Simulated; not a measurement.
Abstraction of H: C2H5ClSn + C2H7GaN → C2H4ClSn + C2H8GaN

Species: C2H5ClSn `C=[CH][SnH2][Cl]`, singlet; C2H7GaN `C[CH2][Ga][NH2]`, doublet; C2H4ClSn `C=[CH][SnH][Cl]`, doublet; C2H8GaN `C[CH2][GaH][NH2]`, singlet. A radical takes H: the energy is the difference in strength between the Sn–H bond broken and the Ga–H bond made.

Shapes, held fixed at every level: PBE0-D4/def2-TZVP. Flexible molecules stand in one conformer, not always the lowest. Programs: an electronic-structure code. Electronic energies: no zero-point or thermal term.

(1) Estimate ΔE of this reaction.

Answers

(1) The highest level, CCSD(T)/def2-TZVPP, gives ΔE = -33.7 kJ/mol; the levels span -40.0 to -25.8. The column of differences is taken from that level and isn't an error. No measured value is set beside it here. Spin contamination: C2H4ClSn (⟨S²⟩ up to 0.80). Open shells run unrestricted unless RO is named. For atoms past krypton def2 sets carry core potentials with scalar relativity. Relativity is left out for Ga unless named. Correlated rows may include outer-core shells of Ga, Sn, which these sets cover unevenly.

| level | kind | ΔE (kJ/mol) | less CCSD(T)/def2-TZVPP |
| --- | --- | --- | --- |
| HF/def2-TZVPP | Hartree–Fock | -25.8 | +7.9 |
| PBE-D4/def2-TZVPP | GGA | -40.0 | -6.3 |
| PBE0-D4/def2-TZVPP | global hybrid | -36.9 | -3.2 |
| wB97M-V/def2-TZVPP | range-separated hybrid | -37.3 | -3.6 |
| B2PLYP/def2-TZVPP | double hybrid | -36.8 | -3.1 |
| MP2/def2-TZVPP | perturbation theory | -27.4 | +6.3 |
| CCSD(T)/def2-TZVPP | coupled cluster or CI | -33.7 | 0.0 |

Run times: 23 timed runs behind this (inputs of 8 to 12 atoms) took 1.4 s to 5.4 min of wall time each (median 8 s), on 2 to 4 threads of various AMD EPYC, Arm Neoverse and Intel Xeon processors, plus one NVIDIA H100 GPU for one of the runs. The hosts and some GPUs were shared, so the times are rough. The program was a development build.
